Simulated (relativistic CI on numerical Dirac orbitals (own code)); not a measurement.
## Radial parameters of Ts⁶⁰⁺

These numbers are calculated, not measured: Dirac-Coulomb-Breit CI, KLI orbitals optimised for each configuration, model QED (radiative potential, 1s self-energy scaled to tabulated hydrogen-like ionisation energies up to Z = 110 and extrapolated), unscaled Slater integrals (own radial code, finite nucleus).

Slater integrals F^k, G^k are unscaled and averaged over j, outside the closed core [Ar] 3d10; ζ comes from projecting the Hamiltonian with its Breit term on Σ l·s of the shell.

- 4s2 4p6 4d10 4f11: F^2(4f,4f) = 481260, F^4(4f,4f) = 315600, F^6(4f,4f) = 231440, ζ(4f) = 115610 cm⁻¹; <r>(4f) = 0.221, <r^2>(4f) = 0.05546 (bohr units).
- 4s2 4p6 4d9 4f12: ζ(4d) = 534100, F^2(4f,4f) = 480710, F^4(4f,4f) = 315220, F^6(4f,4f) = 231150, F^2(4d,4f) = 420930, F^4(4d,4f) = 272700, G^1(4d,4f) = 419990, G^3(4d,4f) = 292320, G^5(4d,4f) = 215560, ζ(4f) = 115050 cm⁻¹; <r>(4d) = 0.2382, <r^2>(4d) = 0.06512, <r>(4f) = 0.2212, <r^2>(4f) = 0.05557 (bohr units).
- 4s2 4p6 4d8 4f13: F^2(4d,4d) = 416660, F^4(4d,4d) = 282820, ζ(4d) = 533820, F^2(4d,4f) = 420730, F^4(4d,4f) = 272590, G^1(4d,4f) = 420160, G^3(4d,4f) = 292330, G^5(4d,4f) = 215540, ζ(4f) = 114490 cm⁻¹; <r>(4d) = 0.2383, <r^2>(4d) = 0.06518, <r>(4f) = 0.2214, <r^2>(4f) = 0.05568 (bohr units).

Task: Give the Racah parameters of the d shell in 4s2 4p6 4d8 4f13.

Result: B = F²/49 − 5F⁴/441 = 5297 cm⁻¹ and C = 35F⁴/441 = 22446 cm⁻¹.

Averages of the first 10 configurations, taken without configuration mixing, which lowers the lowest level and can move excited configurations by several eV; other configurations of the list can lie among them:

```
       Configuration  Parity  States  Average energy above the lowest level (eV)
   4s2 4p6 4d10 4f11     odd     364                                        77.5
    4s2 4p6 4d9 4f12    even     910                                       683.1
    4s2 4p6 4d8 4f13     odd     630                                      1293.3
4s2 4p6 4d10 4f10 5s    even    2002                                       628.9
4s2 4p6 4d10 4f9 5s2     odd    2002                                      1198.8
   4s2 4p5 4d10 4f12     odd     546                                      1538.3
4s2 4p6 4d10 4f10 5p     odd    6006                                      1024.8
4s2 4p6 4d9 4f10 5s2    even   10010                                      1794.4
   4s2 4p4 4d10 4f13     odd     210                                      3000.6
    4s 4p6 4d10 4f12    even     182                                      2499.9
```

Cost: the run behind this took 1.4 s of wall time on one thread (processor not recorded).
